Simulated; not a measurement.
`[OH][Al]([O][SiH3])[O][SiH3]`. Total charge 0; spin multiplicity 1.

```
atom   x (Å)   y (Å)   z (Å)
  O1  -2.122  -1.585   0.386
 Al2  -0.822  -0.564   0.066
  O3   0.402  -0.451   1.195
 Si4   1.406  -0.564   2.466
  O5  -0.748   0.324  -1.353
 Si6  -0.228   1.342  -2.508
  H7  -2.852  -1.691  -0.221
  H8   2.500   0.433   2.332
  H9   2.002  -1.925   2.530
 H10   0.671  -0.301   3.732
 H11  -1.242   2.406  -2.731
 H12   1.057   1.980  -2.115
 H13  -0.025   0.596  -3.778
```

(1) List the harmonic frequencies (cm⁻¹, unscaled) at PBE0-D4/def2-TZVP. (Best estimate.)

Answers

(1) Computed: 8i, 8, 20, 45, 58, 79, 213, 247, 296, 359, 449, 607, 697, 732, 735, 736, 737, 895, 955, 957, 957, 959, 981, 999, 1149, 1166, 2215, 2217, 2218, 2219, 2221, 2223, 3966.

Wall times of runs on this molecule (13 atoms): PBE0-D4/def2-TZVP relaxation, 2 min; PBE0-D4/def2-TZVP vibrational analysis, 2.8 min. They ran on 8 threads of Arm Neoverse V1. The hosts were shared, and the program was a development build.
